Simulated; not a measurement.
Basis sets compared for InMe2(OH) (C2H7InO). The state is a singlet with charge 0. Geometry PBE-D4/def2-SVP. The program on 2 threads of Intel Xeon Platinum 8488C on a shared host; times are rough, and most runs start from earlier orbitals.

```xyz
11

C     0.526    1.858    0.920
C     0.518   -1.578   -1.192
In   -0.240   -0.004    0.112
O    -2.150   -0.240    0.797
H     1.608    1.793    1.144
H    -0.038    2.094    1.842
H     0.362    2.667    0.181
H     0.772   -1.147   -2.180
H    -0.237   -2.376   -1.323
H     1.437   -2.012   -0.750
H    -2.558   -1.054    0.447
```

In the def2 sets In takes a core potential; there is no spin–orbit coupling.

Binding counts from free atoms (C triplet, In doublet, O triplet, H doublet) in the same basis, without a counterpoise term.

```csv
level,functions,energy (Eh),HOMO (eV),LUMO (eV),binding per atom (eV),wall time
PBE-D4/def2-SVP,103,-345.4696,-5.87,-1.33,3.59,1.1 s
PBE0-D4/def2-SVP,103,-345.4842,-7.35,-0.64,3.53,1.9 s
```

(1) Estimate the rows for PBE-D4/def2-TZVP (with forces), PBE0-D4/def2-TZVP.

Results:

(1) 
| level | functions | energy (Eh) | HOMO (eV) | LUMO (eV) | binding per atom (eV) | wall time |
| --- | --- | --- | --- | --- | --- | --- |
| PBE-D4/def2-TZVP (with forces) | 185 | -345.6699 | -6.17 | -1.47 | 3.60 | 3.5 s |
| PBE0-D4/def2-TZVP | 185 | -345.6791 | -7.45 | -0.77 | 3.53 | 3.6 s |
